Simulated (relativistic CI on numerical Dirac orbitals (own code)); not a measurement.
What each ingredient does to the levels of Og LXXXIV

Base calculation: Dirac-Coulomb-Breit CI, separate exchange-only KLI orbitals for each configuration, QED by a radiative potential, unscaled Slater integrals.

Configuration list (outside the closed core [Ar] 3d10): 4s2.4p5, 4s2.4p4.4d, 4s.4p6, 4s2.4p4.4f, 4s.4p5.4d, 4s.4p5.4f, 4s2.4p3.4d.4f, 4s.4p4.4d2, 4p6.4d, 4s2.4p4.5s, 4p6.4f, 4s.4p4.4f2, 4s2.4p3.4f.5s, 4s2.4p4.5p, 4p5.4d.4f, 4s.4p4.4d.5s, 4s2.4p4.5d, 4p6.5s, 4s.4p5.5s, 4s2.4p4.5f, 4s2.4p4.5g, 4s.4p5.5p, 4s2.4p4.6s, 4p5.4f.5s, 4s.4p5.5d, 4s2.4p4.6p, 4s.4p4.5s2, 4s2.4p3.4d2, 4s2.4p2.4d3, 4s2.4p2.4d2.4f, 4s.4p3.4d3, 4s.4p3.4d2.4f, 4s2.4p2.4d2.5s, 4p5.4d2, 4p4.4d3, 4p4.4d2.4f, 4p4.4d2.5s, 4s2.4p3.5s2, 4s2.4p2.4d.5s2, 4s2.4p2.4f.5s2, 4s.4p3.4d.5s2, 4s.4p3.4f.5s2, 4p5.4d.5s, 4p4.4d.4f.5s, 4p4.4d.5s2. Double excitations out of closed p, d and f shells are left out; levels of such configurations are missing from the list, as are those of other unlisted configurations, and high levels can miss mixing partners. These lack a partner that the ground configuration has and come out too high: 4s2.4p4.5p, 4s2.4p4.5d, 4s.4p5.5s, 4s2.4p4.5f, 4s2.4p4.5g.

Variants: (1) Breit term removed; (2) one mean potential for all configurations. Shifts of the energy above 4s2.4p5 2P°_3/2, in eV, for the lowest level and the first level of each name with at least 55 % of one term (blank where a level changes its place among those of its configuration and J or its character, or is not in the variant):

```
              Level     Base    Δ(1)    Δ(2)
    4s2.4p5 2P°_3/2    0.000   0.000   0.000
  4s2.4p4.4d 4F_9/2  536.620  +4.472  -0.462
  4s2.4p4.4d 2P_1/2  546.669  +3.961  -0.462
  4s2.4p4.4d 2D_5/2  562.231  +3.758  -0.463
4s2.4p4.4f 4G°_11/2  980.793  +8.038  -0.994
 4s2.4p4.4f 2F°_7/2  991.258  +7.429  -0.996
```

At this charge energies of transitions that change n are usually good to better than 1 %, and those within a shell (Δn = 0) to a few per cent.

Ionisation energy from the two ground configurations alone: base 7362.44 eV; Breit term removed 7372.72 eV.

LS names give the leading component of a level, which can be under half, so a name can repeat, a term be missing and a line seem to break the LS rules.

Cost: 3 timed runs behind this took 16 to 18 s of wall time each, on one thread of AMD EPYC 7R43 (Zen 3). The hosts were shared with other jobs.
